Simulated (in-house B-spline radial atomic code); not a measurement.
A run on Fe (an excited or competing configuration) that did not converge. Method: scalar-relativistic (X2C) B97-1, spin-polarised, spherical fractional occupations, Fermi nucleus of rms radius 3.7377 fm; computed with a B-spline radial code for spherical atoms.

Command:
```bash
python run_scf.py task.json out
```
Settings (nuclear radius in fm, mass in u):
```
Z                26
configuration    [Ne] 3s2 3p5 3d6 4s2 5d1
hamiltonian      x2c
method           b97_1
spin_polarised   True
nucleus          fermi
rms_radius       3.7377
atomic_mass      55.93494
speed_of_light   137.035999084
```

First and last ten iterations of the last attempt (damped for 15 steps, keeping 80 % of the old Fock matrix, then DIIS):
```
 iter        energy (Eh)    residual
    1       -1252.761256    4.48e-01
    2       -1261.146295    5.29e-01
    3       -1265.192528    3.71e-01
    4       -1267.536425    2.54e-01
    5       -1268.820425    1.65e-01
    6       -1269.478507    1.09e-01
    7       -1269.799473    7.98e-02
    8       -1269.951160    5.79e-02
    9       -1270.021767    4.23e-02
   10       -1270.054709    3.23e-02
  111       -1270.089686    6.54e-05
  112       -1270.089688    6.41e-05
  113       -1270.089695    6.65e-05
  114       -1270.089703    9.11e-05
  115       -1270.089703    1.31e-04
  116       -1270.089698    9.06e-05
  117       -1270.089697    9.68e-05
  118       -1270.089694    9.60e-05
  119       -1270.089691    9.25e-05
  120       -1270.089684    9.85e-05
 not converged after 120 iterations
```

The smallest residual met was 5.8e-05; the threshold is about 3e-07. No energy from this run should be used. Time taken, with all properties: 5 s on 1 thread of Arm Neoverse V1, with other jobs on the host.
